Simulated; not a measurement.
Consider the ligand exchange at the Si–Cl bond: `C=C[SiH2]Cl` + `N[SiH](Cl)Cl` → `C=C[SiH2]N[SiH](Cl)Cl` + HCl.

Calculated with an electronic-structure code (gas phase, PBE0-D4/def2-TZVP geometries, no zero-point term in ΔE). CCSD(T)/CBS is the MP2 limit (def2-TZVPP, def2-QZVPP) plus CCSD(T) − MP2 in def2-TZVPP, frozen cores. This one scheme is used for every species. Functionals use def2-TZVPP. B3LYP here is the variant with VWN-RPA as its local correlation; programs differ in this. Each species was taken in one conformer, which may not be the lowest.

```
             level  ΔE (kJ/mol)  difference from CCSD(T)/CBS
            PBE-D4         40.2                          3.7
         r2SCAN-D4         41.1                          4.6
           PBE0-D4         39.7                          3.2
          B3LYP-D4         34.8                         -1.7
           ωB97X-V         39.1                          2.6
           ωB97M-V         38.2                          1.7
            B2PLYP         45.0                          8.5
               PBE         51.3                         14.8
            r2SCAN         44.9                          8.4
              PBE0         50.1                         13.6
             B3LYP         52.0                         15.5
     HF/def2-TZVPP         53.2                         16.7
    MP2/def2-TZVPP         34.6                         -1.9
SCS-MP2/def2-TZVPP         36.3                         -0.2
   CCSD/def2-TZVPP         35.1                         -1.4
CCSD(T)/def2-TZVPP         32.7                         -3.8
     HF/def2-QZVPP         53.1                         16.6
    MP2/def2-QZVPP         36.8                          0.3
SCS-MP2/def2-QZVPP         38.7                          2.2
      HF/CBS(def2)         53.1                         16.6
     MP2/CBS(def2)         38.4                          1.9
    CCSD/CBS(def2)         38.9                          2.4
       CCSD(T)/CBS         36.5                            0
```

Largest T1 diagnostic among the species: 0.010.

The D4 term adds −17.2 kJ/mol with B3LYP and −10.4 kJ/mol with PBE0; it sums over pairs of atoms, weighted by their polarisabilities, and B3LYP, whose exchange is more repulsive, gets the larger term. In def2-TZVPP, CCSD(T) changes the Hartree–Fock value by −20.6 kJ/mol (the triples alone add −2.4 kJ/mol) and MP2 changes it by −18.6 kJ/mol.

CCSD(T)/CBS has its own doubt, a few kJ/mol and more with outer-core shells, so smaller differences from it don't rank the levels.

Wall-clock times of runs on species here (2 to 14 atoms): CCSD(T)/def2-QZVPP single point, 0.95 s on 2 threads; PBE0-D4/def2-TZVPP single point (4 runs), 0.2 to 5.5 s each on 2 threads, plus one NVIDIA H100 GPU for one of the runs; r2SCAN-D4/def2-TZVPP single point (4 runs), 0.6 to 7 s each on 2 threads, plus one NVIDIA H100 GPU for one of the runs; CCSD(T)/def2-TZVPP single point (4 runs), 0.25 s to 1.7 min each on 2 threads, plus one NVIDIA H100 GPU for 2 of the runs; MP2/def2-QZVPP single point (3 runs), 6.5 to 30 s each on 2 threads, plus one NVIDIA H100 GPU for one of the runs; PBE0-D4/def2-TZVP vibrational analysis (3 runs), 1.5 s to 2.8 min each on 2 threads. The processor was AMD EPYC 7R13 (where recorded). Some hosts and some GPUs were shared, and the program was a development build.
